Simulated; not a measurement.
The americium ion Am2+, 93 electrons, occupied as [Hg] 5f7 6p5 6d1 (not the ground configuration). Method: Dirac Kohn-Sham, PBE, spin-unpolarised, spherical densities, finite nucleus; open shells are shared between the two j in proportion to 2j + 1; Fermi nuclear charge, rms radius 5.9048 fm; computed with a radial shooting solver on a logarithmic mesh with Libxc functionals.

Unscreened Slater integrals over Kohn-Sham orbitals (hartree). Large and small components are both included.

| integral | value |
|---|---|
| F0(6d5/2,6d5/2) | 0.33274 |
| F2(6d5/2,6d5/2) | 0.17648 |
| F4(6d5/2,6d5/2) | 0.11717 |
| F0(6d5/2,6d3/2) | 0.33998 |
| F2(6d5/2,6d3/2) | 0.17996 |
| G2(6d5/2,6d3/2) | 0.17957 |
| G4(6d5/2,6d3/2) | 0.11927 |
| F0(6d5/2,5f7/2) | 0.40922 |
| F2(6d5/2,5f7/2) | 0.13571 |
| F4(6d5/2,5f7/2) | 0.072861 |
| G1(6d5/2,5f7/2) | 0.084455 |
| G3(6d5/2,5f7/2) | 0.061669 |
| G5(6d5/2,5f7/2) | 0.045968 |
| F0(6d5/2,5f5/2) | 0.41111 |
| F2(6d5/2,5f5/2) | 0.13262 |
| F4(6d5/2,5f5/2) | 0.070241 |
| G1(6d5/2,5f5/2) | 0.077924 |
| G3(6d5/2,5f5/2) | 0.057828 |
| G5(6d5/2,5f5/2) | 0.043345 |
| F0(6d3/2,6d3/2) | 0.34784 |
| F2(6d3/2,6d3/2) | 0.18437 |
| F0(6d3/2,5f7/2) | 0.42507 |
| F2(6d3/2,5f7/2) | 0.14694 |
| G3(6d3/2,5f7/2) | 0.069859 |
| G5(6d3/2,5f7/2) | 0.051835 |
| F0(6d3/2,5f5/2) | 0.42719 |
| F2(6d3/2,5f5/2) | 0.14385 |
| G1(6d3/2,5f5/2) | 0.090129 |
| G3(6d3/2,5f5/2) | 0.065789 |
| F0(5f7/2,5f7/2) | 0.69622 |
| F2(5f7/2,5f7/2) | 0.33968 |
| F4(5f7/2,5f7/2) | 0.21947 |
| F6(5f7/2,5f7/2) | 0.16027 |
| F0(5f7/2,5f5/2) | 0.70654 |
| F2(5f7/2,5f5/2) | 0.34515 |
| F4(5f7/2,5f5/2) | 0.22318 |
| G2(5f7/2,5f5/2) | 0.34472 |
| G4(5f7/2,5f5/2) | 0.22296 |
| G6(5f7/2,5f5/2) | 0.16290 |
| F0(5f5/2,5f5/2) | 0.71730 |
| F2(5f5/2,5f5/2) | 0.35112 |
| F4(5f5/2,5f5/2) | 0.22730 |

The calculation behind this took 0.33 s (wall time) on one thread (processor not recorded).
